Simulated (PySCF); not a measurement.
Compound: C₃H₁₂Ge₂Si.
Z-matrix (Å and degrees, PBE0-D3(BJ)/def2-SVP geometry), rows numbered from 1:
```
Ge
Ge  1  2.4237
Si  2  2.3889  1  112.11
C   3  1.8702  2  111.65  1    75.88
C   4  1.5100  3  121.56  2    39.34
C   5  1.4923  4   60.37  3  -111.31
H   1  1.5406  2  109.79  3    54.44
H   1  1.5413  2  110.77  3   -64.92
H   1  1.5406  2  111.21  3   174.69
H   2  1.5442  1  108.90  3   124.03
H   2  1.5433  1  107.72  3  -120.13
H   3  1.4983  2  107.33  1   -45.65
H   3  1.4979  2  109.03  1  -161.86
H   4  1.0968  3  113.54  2  -176.92
H   5  1.0946  4  118.54  6   108.08
H   5  1.0933  4  117.51  6  -108.64
H   6  1.0933  4  117.53  5   108.69
H   6  1.0946  4  118.76  5  -108.11
```

Computed with PySCF at PBE0/pcSseg-1, non-relativistic, on one gas-phase PBE0-D3(BJ)/def2-SVP geometry that isn't relaxed in the solvent. The solvent is an IEF-PCM continuum (Bondi radii, 1.10 Å for H, scaled by 1.2). The model holds no explicit solvent molecules, cavitation or dispersion. Spin–orbit coupling is left out although an atom past zinc is present.

```json
{"run": "gas", "E − E(gas) (kcal/mol)": "0.00", "HOMO (eV)": "-7.79", "HOMO–LUMO gap (eV)": "7.81", "dipole (D)": "1.13"}
{"run": "P", "E − E(gas) (kcal/mol)": "-0.83", "HOMO (eV)": "-7.70", "HOMO–LUMO gap (eV)": "7.81", "dipole (D)": "1.34"}
{"run": "Q", "E − E(gas) (kcal/mol)": "-1.13", "HOMO (eV)": "-7.68", "HOMO–LUMO gap (eV)": "7.81", "dipole (D)": "1.43"}
```

Q: The runs were made in acetone and chloroform. Which run belongs to which solvent?

A: P = chloroform, Q = acetone. The dielectric constants are 4.711 (chloroform), 20.49 (acetone), and the energy falls further as ε rises. In this model the ground state sees the solvent through ε alone.

Q: How constant is the ratio of the lowering to (ε − 1)/(2ε + 1)?

A: 
```json
{"solvent": "chloroform", "(ε − 1)/(2ε + 1)": "0.356", "E − E(gas) (kcal/mol)": "-0.83", "ratio (kcal/mol)": "-2.3", "polarisation term (kcal/mol)": "-0.88"}
{"solvent": "acetone", "(ε − 1)/(2ε + 1)": "0.464", "E − E(gas) (kcal/mol)": "-1.13", "ratio (kcal/mol)": "-2.4", "polarisation term (kcal/mol)": "-1.21"}
```

The ratio changes by +3.6 % in size from chloroform to acetone. The polarisation term is half the interaction of the solute with the induced surface charges.

Run times: 3 timed runs behind this (PBE0/pcSseg-1 NMR shielding; inputs of 18 atoms) needed 71 to 99 s of wall time each, on one thread of Arm Neoverse N1. The hosts were shared with other jobs, which can slow a run.
